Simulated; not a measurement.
Reactions of C3H7FGe (`C[C]([GeH3])=CF`).

Program: an electronic-structure code. Geometries: PBE0-D4/def2-TZVP. ΔE: electronic, gas phase. CBS: MP2 limit from def2 TZ/QZ plus the TZ coupled-cluster correction, frozen cores. This one scheme is used for every species. Double bonds are as drawn, so ΔE can hold a change between cis and trans. For Br, Ge outer-core shells are correlated without core-valence functions, which leaves a few kJ/mol of doubt a bond. Scalar relativity is left out up to krypton. One conformer a species, not always the lowest.

(1) Order these by ΔE at CCSD(T)/CBS, lowest first. (An estimate is asked.)
A. `C/[C]([GeH3])=C\F` + HBr → `C/C(Br)=C\F` + GeH₄
B. `C/[C]([GeH3])=C\F` + `BN` → `B[NH][GeH3]` + `C/C=C\F`
C. `C/[C]([GeH3])=C\F` + `N[SiH3]` → `[SiH3][NH][GeH3]` + `C/C=C\F`
D. `C/[C]([GeH3])=C\F` + `C[O][Zn][OH]` → `C[O][Zn][O]C` + `F/C=[CH]/[GeH3]`
E. `C/[C]([GeH3])=C\F` + HBr → `[GeH3][Br]` + `C/C=C\F`
F. `C/[C]([GeH3])=C\F` + `[F][GeH2][F]` → `[F][GeH]([F])[GeH3]` + `C/C=C\F`
G. `C/[C]([GeH3])=C\F` + `O[Si](F)(F)F` → `CO[Si](F)(F)F` + `F/C=[CH]/[GeH3]`

Largest T1 diagnostic: 0.017, for `C[O][Zn][OH]`.

Results:

(1) E (-20.2 kcal/mol), F (-8.7 kcal/mol), C (-3.8 kcal/mol), B (-1.4 kcal/mol), A (+11.6 kcal/mol), G (+15.6 kcal/mol), D (+18.5 kcal/mol).

Wall times of runs on species here: PBE0-D4/def2-TZVP vibrational analysis (14 runs), 3.5 s to 3 min each. They ran on 2 to 4 threads of various AMD EPYC, Arm Neoverse and Intel Xeon processors (where recorded), plus one NVIDIA H100 GPU for one of the runs. Some shared hosts and GPUs; development build.
